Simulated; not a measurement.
Values are calculated unless marked as measured or tabulated.
The mean radii <r> (bohr) of the occupied orbitals of an atom or ion are listed with their occupations. Level of theory: scalar-relativistic Kohn-Sham, PBE, spin-polarised, spherical densities, finite nucleus; Fermi nuclear charge, rms radius of each element as measured or else 0.836 A^(1/3) + 0.57 fm (a radial shooting solver on a logarithmic mesh with Libxc functionals).

| orbital | occ. | <r> |
|---|---|---|
| 1s up | 1 | 0.01051 |
| 1s down | 1 | 0.01051 |
| 2s up | 1 | 0.04408 |
| 2s down | 1 | 0.04408 |
| 2p up | 3 | 0.04359 |
| 2p down | 3 | 0.04359 |
| 3s up | 1 | 0.1147 |
| 3s down | 1 | 0.1147 |
| 3p up | 3 | 0.1231 |
| 3p down | 3 | 0.1231 |
| 3d up | 5 | 0.1133 |
| 3d down | 5 | 0.1133 |
| 4s up | 1 | 0.2449 |
| 4s down | 1 | 0.2449 |
| 4p up | 3 | 0.2720 |
| 4p down | 3 | 0.2720 |
| 4d up | 5 | 0.2808 |
| 4d down | 5 | 0.2808 |
| 4f up | 7 | 0.2679 |
| 4f down | 7 | 0.2679 |
| 5s up | 1 | 0.4875 |
| 5s down | 1 | 0.4875 |
| 5p up | 3 | 0.5601 |
| 5p down | 3 | 0.5601 |
| 5d up | 5 | 0.6369 |
| 5d down | 5 | 0.6366 |
| 6s up | 1 | 1.028 |
| 6s down | 1 | 1.020 |
| 6p up | 3 | 1.294 |
| 6p down | 3 | 1.278 |
| 5f up | 7 | 0.8037 |
| 5f down | 7 | 0.7967 |
| 7s up | 1 | 2.460 |
| 6d up | 5 | 1.880 |

Name the element and its charge. Open shells, if any, are filled with parallel spins first.

Answer. Z = 108, hassium, charge +2: Hs2+ in [Rn] 5f14 6d5 7s1. The 1s radius gives Z: for a bare nucleus <r> = (2 gamma + 1)/(2Z) with gamma = sqrt(1 - (Z/c)^2), 0.01033 bohr for Z = 108, and screening makes it slightly larger (0.01051 here). The occupations add up to 106, and the charge is Z minus that.

Cost: the calculation behind this took 0.38 s (wall time) on one thread (processor not recorded).
